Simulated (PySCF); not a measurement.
Field gradients at the hydrogen positions

Compound: C4H11FSi3.
Cartesian coordinates in Å at the GFN2-xTB level; atoms count from 1:
```xyz
19
C4H11FSi3 angstrom
C     -2.1523    1.2226    2.1208
C     -2.2421    0.8620    0.9772
Si    -2.3812    0.2882   -0.7798
C     -1.2879   -1.2616   -0.9708
Si     0.5818   -0.9616   -0.9366
F      0.9203   -0.1132   -2.2775
C      1.1568    0.0755    0.5333
Si     3.0030    0.5203    0.5161
H     -2.0687    1.5388    3.1215
H     -3.7874   -0.0704   -1.0227
H     -1.9558    1.3777   -1.6640
H     -1.5363   -1.7425   -1.9173
H     -1.5525   -1.9746   -0.1905
H      1.3491   -2.1916   -1.1204
H      0.5724    0.9958    0.5665
H      0.9271   -0.4543    1.4569
H      3.7962   -0.7092    0.6084
H      3.2964    1.3666    1.6787
H      3.3513    1.2408   -0.7071
```

Level: PBE0/pcSseg-1 (PySCF, non-relativistic); Q(2H) = 0.00286 b; rigid geometry, the same for H and D, with no vibrational averaging.

Question: Rank these positions by the coupling χzz of a deuteron there, largest first.
A. H12 (methylene hydrogen)
B. H9 (alkyne hydrogen)
C. H17 (Si–H hydrogen)

Answer: B (259 kHz), A (214 kHz), C (108 kHz).

Q: What are Vzz, η and χzz (234.96 MHz × Q × Vzz) at all hydrogens?

A: 
```tsv
atom	bonded to	bond length (Å)	Vzz (au)	η	χzz (kHz)
H9	C1	1.053	0.3860	0.00	259
H10	Si3	1.471	0.1553	0.01	104
H11	Si3	1.466	0.1585	0.01	106
H12	C4	1.090	0.3190	0.01	214
H13	C4	1.090	0.3208	0.00	216
H14	Si5	1.461	0.1601	0.00	108
H15	C7	1.091	0.3157	0.01	212
H16	C7	1.089	0.3226	0.01	217
H17	Si8	1.466	0.1610	0.02	108
H18	Si8	1.468	0.1602	0.01	108
H19	Si8	1.462	0.1633	0.01	110
```

Q: Average by the element that carries the hydrogen.

A: on C: 224 kHz over 5 positions, mean bond length 1.083 Å; on Si: 107 kHz over 6 positions, mean bond length 1.466 Å.

Q: How does χzz go with the bond length over the 6 Si–H bonds?

A: A straight-line fit has a slope of -3.8 kHz for each 0.01 Å, with a correlation coefficient of -0.79, over lengths from 1.461 to 1.471 Å.

The structure is a single GFN2-xTB conformer in the gas phase; no vibrational or solvent corrections. GFN2-xTB bond lengths can be off by several hundredths of an ångström, more for odd bonds, and the gradients follow them. These gradients aren't converged with respect to the basis.

Run time: the PBE0/pcSseg-1 NMR shielding run behind this (19 atoms in its input) took 2 min of wall time on one thread of Intel Xeon at 2.5 GHz, with a peak memory of 1 GiB. The host was shared with other jobs.
